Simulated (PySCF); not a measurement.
# A search over the determinants of AtPb⁺

Unrestricted PBE0; basis At cc-pVDZ-PP with ECP60, Pb cc-pVDZ-PP with ECP60; scalar-relativistic core potentials; PySCF 2.14. Outer shells of the fragments: At 5d10 6s2 6p5; Pb+ 5d10 6s2 6p1.

Followed along the bond (rough minima from three points):

```
2Ms+1  unpaired  ⟨S²⟩ at the start  R at minimum (Å)  Te (eV)
    1      none               0.00              2.78     0.00
    3      π ↑↑               2.00  none in the scan   ≤ 2.18
```

Solutions found at the starting distance of 2.920 Å, counted from the lowest of them; the search is not exhaustive and high or unbound solutions are not listed, so other states can lie among these:

```csv
2Ms+1,unpaired,term,E (eV),⟨S²⟩,⟨Lz²⟩,μ (D)
1,none,¹Σ⁺,0.00,0.00,0.00,5.50
3,π ↑↑,mixed,2.25,2.00,2.01,0.90
3,π ↑↑,mixed,2.39,2.00,2.01,1.00
1,π ↑↓,mixed,2.40,1.01,2.01,1.02
3,"σ ↑, π ↑",³Π,2.90,2.00,1.00,2.67
1,"σ ↓, π ↑",mixed,3.04,1.01,1.00,2.69
3,"σ ↑, π ↑",³Π,4.01,2.00,1.01,1.63
1,"σ ↓, π ↑",mixed,4.11,1.00,1.01,1.74
3,σ ↑↑,³Σ⁺,4.35,2.00,0.00,3.06
1,π ↑↑↓↓,mixed,7.63,2.01,4.01,-6.70
```

A term symbol is given only where ⟨S²⟩ and ⟨Lz²⟩ are close to those of a pure state; real π, δ and φ orbitals otherwise mix terms. A positive dipole points towards Pb; it is taken about the centre of mass and depends on that origin.

These are scalar-relativistic numbers at best; spin–orbit coupling would shift them, the dissociation energy most. Counting both spins, an empty level lies below a filled one in some of these solutions, because spin and occupation are held.

Timing: the PySCF run behind this (2 atoms in its input) took 12 s of wall time on one thread (processor not recorded).
